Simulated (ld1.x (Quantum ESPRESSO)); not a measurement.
PBE ultrasoft dataset for Al (Z = 13), non-relativistic all-electron reference.

ld1.x (Quantum ESPRESSO) 7.5 input, shortened:

```
&input
   title='Al', zed=13., rel=0, dft='PBE', iswitch=3,
   config='[Ne] 3s2 3p1 3d-2'
 /
 &inputp
   pseudotype=3, tm=.true., lloc=2,
   nlcc=.true., new_core_ps=.true., rcore=0.55,
   which_augfun='PSQ', rmatch_augfun_nc=.true.
 /
5
2S  1  0   2.00   0.00  1.05  1.35  0.0
3S  2  0   2.00   0.00  1.05  1.35  0.0
2P  2  1   6.00   0.00  0.90  0.95  0.0
3P  3  1   1.00   0.00  0.90  0.95  0.0
3D  3  2  -2.00  -0.10  1.10  1.10  0.0
 &test
   configts(1)='2s2 2p6 3s2 3p1'
 /
```

All-electron outer shells of the reference configuration (PBE, non-relativistic, ld1.x):

| shell | level (eV) | outermost node (bohr) | outermost maximum (bohr) |
| --- | --- | --- | --- |
| 1s | -1507.68 | – | 0.08 |
| 2s | -107.72 | 0.17 | 0.50 |
| 2p | -69.68 | – | 0.43 |
| 3s | -7.73 | 0.80 | 2.09 |
| 3p | -2.72 | 0.82 | 2.64 |

Results:

```
Largest excitation error                  : -1.3 meV (all-electron minus pseudo) for 2s2 2p6 3s0 3p3, out of 7 test configurations
Lowest eigenvalue of the overlap operator : -0.05 (s channel); it is negative, so in a basis up to 400 Ry S is not positive definite and the file is unfit for use
Density cutoff estimated by the generator : 368 Ry
```

The ghost test of this file was not conclusive. Its overlap operator is not positive definite in a basis up to 400 Ry (lowest eigenvalue s -0.05), so the file is unfit for use: the generalised eigenproblem breaks down once the basis is large enough, and its test numbers describe a broken file.

Generation and tests took about 1.4 s on one core of a shared server CPU.
